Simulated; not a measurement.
A set of 12 reactions (redistribution), with CCSD(T)/CBS values in kJ/mol:

```tsv
reaction	ΔE
`NB1O[SiH2]1` + `[CH3][GeH]([F])[GeH3]` → `NB1O[SiH]1F` + `[CH3][GeH2][GeH3]`	-83.9
`C#[C][Zr]([F])([F])[F]` + `OC[SiH2]F` → `[F][Zr]([F])([F])[F]` + `C#C[SiH2]CO`	-55.0
`C[Si]1([SiH3])BO1` + `B1[NH][AlH][SiH2]1` → `[SiH3][SiH]1BO1` + `C[N]1B[SiH2][AlH]1`	76.8
`O[SiH](F)[SiH2]F` + `CCO[SiH2]N` → `C[SiH](F)[SiH2]F` + `N[SiH2]OCO`	122.6
`[NH]=[Nb]([NH2])([NH2])[F]` + `N[Si](F)(Cl)Cl` → `[NH]=[Nb]([NH2])([F])[Cl]` + `N[Si](N)(F)Cl`	-66.4
`[SiH3][SiH]1CO1` + `[OH][Al]([OH])[Br]` → `Br[SiH]1CO1` + `[OH][Al]([OH])[SiH3]`	55.5
`[NH2][Mg][Br]` + `[Br][Ga]([Br])[Br]` → `[Br][Mg][Br]` + `[NH2][Ga]([Br])[Br]`	-74.0
`[Cl][SnH3]` + `BN=CSC` → `C[S][SnH2][Cl]` + `BN=C`	-68.8
`CN([SiH3])[SiH](O)O` + `C=C(F)[SiH2]O` → `C=C(F)[SiH](O)O` + `CN([SiH3])[SiH2]O`	2.4
`C[O][Zr]([F])([F])[Br]` + `[NH2][In]([SH])[Br]` → `[F][Zr]([F])([Br])[Br]` + `C[O][In]([NH2])[SH]`	107.8
`C=NBC[SiH3]` + `B[SiH2]F` → `C=NBF` + `B[SiH2]C[SiH3]`	19.1
`[F][AlH][SbH2]` + `N[SiH2]N[SiH2]Cl` → `N[SiH2][NH][AlH][F]` + `Cl[SiH2][SbH2]`	-0.2
```

Calculated with an electronic-structure code (gas phase, PBE0-D4/def2-TZVP geometries, no zero-point term in ΔE). CBS: MP2 limit from def2 TZ/QZ plus the TZ coupled-cluster correction, frozen cores. Functionals use def2-TZVPP. B3LYP here is the variant with VWN-RPA as its local correlation; programs differ in this. Elements past krypton have def2 core potentials. For Br, Ga, Ge, In, Mg, Nb, Sb, Sn, Zr outer-core shells are correlated without core-valence functions, which leaves a few kJ/mol of doubt a bond. Scalar relativity is left out up to krypton. One conformer a species, not always the lowest.

Question: Give the mean, mean absolute and largest difference (level minus CCSD(T)/CBS, kJ/mol) for: r2SCAN-D4, PBE0-D4, ωB97X-V, ωB97M-V, B2PLYP, PBE, r2SCAN, B3LYP, CCSD(T)/def2-TZVPP, HF/def2-QZVPP, MP2/def2-QZVPP, SCS-MP2/def2-QZVPP, HF/CBS(def2), MP2/CBS(def2). (Estimate.)

Answer: the program gave:
| level | mean | mean absolute | largest |
| --- | --- | --- | --- |
| r2SCAN-D4 | 0.7 | 3.9 | 15.0 |
| PBE0-D4 | 0.1 | 4.6 | 11.8 |
| ωB97X-V | 0.4 | 4.0 | 9.9 |
| ωB97M-V | 1.0 | 3.4 | 8.1 |
| B2PLYP | 1.2 | 2.9 | 9.5 |
| PBE | -0.3 | 6.6 | 15.4 |
| r2SCAN | 0.6 | 3.8 | 14.9 |
| B3LYP | 1.3 | 3.9 | 9.6 |
| CCSD(T)/def2-TZVPP | 0.8 | 2.7 | 8.2 |
| HF/def2-QZVPP | 2.3 | 7.3 | 22.8 |
| MP2/def2-QZVPP | 0.7 | 2.3 | -5.7 |
| SCS-MP2/def2-QZVPP | 0.9 | 2.3 | -5.3 |
| HF/CBS(def2) | 2.3 | 7.3 | 22.5 |
| MP2/CBS(def2) | 0.4 | 2.2 | 5.6 |

The largest T1 diagnostic in the set is 0.020, for `[NH]=[Nb]([NH2])([NH2])[F]` (customary mark 0.02).

CCSD(T)/CBS is a level of theory with its own doubt, and the functionals carry their triple-zeta basis error, so these figures describe this set and don't rank the functionals.

Wall-clock times of runs on species here (3 to 15 atoms): PBE0-D4/def2-TZVPP single point (48 runs), 1.1 to 15 s each on 2 to 4 threads, plus one NVIDIA H100 GPU for 2 of the runs; B97M-V/def2-TZVPP single point (37 runs), 2.6 to 25 s each on 2 to 4 threads; MP2/def2-QZVPP single point (48 runs), 4.1 to 55 s each on 2 to 4 threads, plus one NVIDIA H100 GPU for 5 of the runs; PBE0-D4/def2-TZVP vibrational analysis (37 runs), 9.5 s to 6.7 min each on 2 to 4 threads, plus one NVIDIA H100 GPU for one of the runs. They ran on various AMD EPYC, Arm Neoverse and Intel Xeon processors (where recorded). Some hosts and some GPUs were shared, so the times are rough. The program was a development build.
